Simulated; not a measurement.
`Cl[Si](Cl)(Cl)[GeH3]` + `CN[SiH2]F` → `C[N]([GeH3])[SiH2]F` + `Cl[SiH](Cl)Cl` at 500 K and 1 bar (cleavage of the Ge–Si bond).

Gas-phase electronic energies from the program, PBE0-D4/def2-TZVP geometries. CCSD(T)/CBS is the MP2 limit (def2-TZVPP, def2-QZVPP) plus CCSD(T) − MP2 in def2-TZVPP, frozen cores. This one scheme is used for every species. For Ge outer-core shells are correlated without core-valence functions, which leaves a few kJ/mol of doubt a bond. Scalar relativity is left out up to krypton. One conformer a species, not always the lowest.

| species | CCSD(T)/CBS energy (Eh) | H − E (kJ/mol) | S (J/(mol·K)) |
| --- | --- | --- | --- |
| `Cl[Si](Cl)(Cl)[GeH3]` | -3746.48623 | 128.3 | 457.4 |
| `CN[SiH2]F` | -485.32263 | 236.7 | 372.4 |
| `C[N]([GeH3])[SiH2]F` | -2562.63827 | 287.2 | 460.5 |
| `Cl[SiH](Cl)Cl` | -1669.16736 | 70.1 | 357.1 |

H − E and S are ideal-gas, rigid-rotor, harmonic terms from PBE0-D4/def2-TZVP, for one conformer and one mirror image of each species. 1 Eh = 2625.50 kJ/mol, R = 8.31446 J/(mol·K).

Problem. By hand: ΔE, ΔH, ΔS and ΔG.

Solution. ΔE = (-2562.63827) + (-1669.16736) − (-3746.48623) − (-485.32263) = 0.00323 Eh = 8.5 kJ/mol. Δ(H − E) = 287.2 + 70.1 − 128.3 − 236.7 = -7.7, so ΔH = 0.8 kJ/mol. ΔS = 460.5 + 357.1 − 457.4 − 372.4 = -12.2 J/(mol·K). ΔG = 0.8 − 500 × (-12.2)/1000 = 6.9 kJ/mol.

Problem. By hand: the equilibrium constant, and the temperature at which ΔG would vanish if ΔH and ΔS stayed fixed.

Solution. log₁₀ K = −ΔG/(RT ln 10) = -0.7. ΔH and −TΔS have one sign here, so there is no such temperature. One of them is within its doubt of zero, so this could turn.

TΔS isn't small against ΔH here. A doubt of 5 kJ/mol in ΔE shifts log₁₀ K by 0.5 here. Other conformers and mirror images would add mixing entropy, several J/(mol·K) or more a flexible species. Modes under 60 cm⁻¹, often nearly free rotors, make the harmonic entropy too high. These are equilibria of isolated gas molecules and say nothing of rates. Largest T1 diagnostic: 0.012 (customary marks: 0.02 for closed shells, 0.045 for open ones).

Wall times of runs on species here (5 to 13 atoms): PBE0-D4/def2-TZVPP single point (4 runs), 1.4 to 11 s each on 2 to 4 threads, plus one NVIDIA H100 GPU for one of the runs; PBE0-D4/def2-TZVP vibrational analysis (4 runs), 30 s to 3.2 min each on 2 to 4 threads, plus one NVIDIA H100 GPU for one of the runs. They ran on various AMD EPYC and Arm Neoverse processors (where recorded). Some hosts and some GPUs were shared, so the times are rough. The program was a development build.
